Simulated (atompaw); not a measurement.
# What one change does to a pseudopotential (thorium, PAW (atompaw))

atompaw 4.2.0.5 input, output lines left out:

```
Th 90
GGA-PBE scalarrelativistic loggrid 2001 logderivrange -9 5 351
7 7 6 5 0 0
7 0 1
7 1 0
6 2 2
5 3 0
0 0 0
c
c
c
c
c
v
v
c
c
c
c
v
v
c
c
v
v
c
v
3
3.00 2.90 2.30 2.80
n
n
n
y
0.75
n
custom polynom2 7 10 vanderbiltortho besselshape
4 0.5 troulliermartins
2.20
2.55
3.00
3.00
1.70
3.00
3.00
3.00
```

Change: core [Xe] 4f14 5d10, valence charge 12; reference 5f0 6s2 6p6 6d2 7s1 7p0; waves now 6s (bound): rc 2.55 bohr; 7s (bound): rc 2.55 bohr; 6p (bound): rc 2.95 bohr; 7p (bound): rc 3.00 bohr; 6d (bound): rc 3.00 bohr; 6d channel at 4.05 Ry: rc 3.00 bohr; 5f (bound): rc 3.00 bohr; 5f channel at 0.45 Ry: rc 3.00 bohr; local potential troulliermartins scheme with l = 4 at 0.5 Ry, radius 2.10 bohr; core correction smooth core density matched at 2.90 bohr; augmentation besselshape compensation charge, radius 2.85 bohr; PAW radius 3.00 bohr; waves and projectors: custom polynom2 7 10 vanderbiltortho.

Cutoffs: the cutoffs (Ry, on a coarse ladder) from which the occupation-weighted sum of valence levels, in a spherical-Bessel basis at the reference potential, stays within 10 and 1 mRy of its value at 400 Ry; they do not see the model core or the augmentation charge, which bear on the density cutoff.

Q: What does the change do?

A: The potential gets softer (140 Ry and 300 Ry → 21 Ry and 50 Ry); the bound ghosts move from s to p, s. The shells moved into the core no longer need plane waves of their own. Several settings change at once here, so the effects cannot be laid on one of them.

| quantity | base | changed |
| --- | --- | --- |
| cutoff, loose | 140 Ry | 21 Ry |
| cutoff, tight | 300 Ry | 50 Ry |
| loose cutoff by channel (10 mRy a level) | s 8 Ry, p 10 Ry, d 25 Ry | s 10 Ry, p 10 Ry, d 10 Ry |
| bound ghosts | s | s, p |
| s: phases at 3.02 bohr within 0.05 rad from the reference energy up to (Ry; the scan ends near 5) | to the end of the scan | 4.0 |
| p: phases at 3.02 bohr within 0.05 rad from the reference energy up to (Ry; the scan ends near 5) | 0.1 | 0.6 |
| d: phases at 3.02 bohr within 0.05 rad from the reference energy up to (Ry; the scan ends near 5) | -0.0 | n/a |
| f: phases at 3.02 bohr within 0.05 rad from the reference energy up to (Ry; the scan ends near 5) | 1.3 | 1.1 |
| lowest overlap eigenvalue by channel | s 0.38, p 0.80, d 1.00, f 1.00 | s 0.70, p 0.78, d 0.74, f 1.00 |

 A true bound ghost makes a file unfit for plane-wave use even where its test errors are small: the radial tests pick states by their node count and pass the ghost by. The cutoffs see the waves, projectors and local potential, not the compensation charge or the core.

Run times: two timed runs behind this needed 9.4 s of wall time each, on one thread (processor not recorded).
